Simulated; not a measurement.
In₃N₄⁻ (the lowest singlet isomer of a short search) was relaxed with B3LYP-D4 (def2-SVPD) in these states: charge -1 quintet, charge -1 singlet, charge -1 triplet. The geometries follow in no particular order.

In the def2 sets In takes a core potential; there is no spin–orbit coupling.

A:

```
atom   x (Å)   y (Å)   z (Å)
 In1   1.180   2.316  -0.091
 In2   1.243  -2.354   0.940
 In3  -2.647   0.636  -0.252
  N4   0.060  -0.159  -0.226
  N5  -0.678  -1.168   0.238
  N6  -0.452   0.852  -0.884
  N7   1.294  -0.123   0.275
```

B:

Cartesian coordinates in Å:
```
In 0.802 -1.354 -2.409
In -2.302 1.670 0.467
In 1.598 -0.345 2.075
N -0.004 0.004 -0.007
N -0.488 0.301 1.181
N 1.210 -0.448 -0.249
N -0.815 0.173 -1.059
```

C:

Cartesian coordinates in Å:
```
In 0.733 1.683 1.930
In -1.465 -2.146 0.589
In 0.740 0.457 -2.518
N -0.002 0.001 0.000
N -0.366 -0.839 -0.962
N 0.729 1.070 -0.294
N -0.370 -0.227 1.255
```

Problem. Judge from the bond lengths which geometry belongs to which state (an estimate).

Solution. A is the charge -1 triplet (In3–N5 2.715 Å, In2–N7 2.329 Å, In1–N7 2.468 Å); B is the charge -1 quintet (In3–N5 2.359 Å, In2–N7 2.604 Å, In1–N7 2.602 Å); C is the charge -1 singlet (In3–N5 2.307 Å, In2–N7 2.307 Å, In1–N7 2.307 Å).

At B3LYP-D4/def2-SVPD the highest occupied level of the charge -1 triplet lies above zero (up to 0.49 eV). The electron is either unbound and held by the finite basis, or the level is raised by self-interaction error. At B3LYP-D4/def2-SVPD the highest occupied level of the charge -1 quintet lies above zero (up to 0.79 eV).

Run times: 3 timed runs behind this (B3LYP-D4/def2-SVPD relaxation; inputs of 7 atoms) needed 19 s to 3.4 min of wall time each, on 4 threads of Arm Neoverse V2. Launch command: `dft run in.yaml --threads 4 --pin off --events-out ev --progress --plain --max-ram 8704MiB`. The hosts were shared, so the times are rough. The program was a development build.
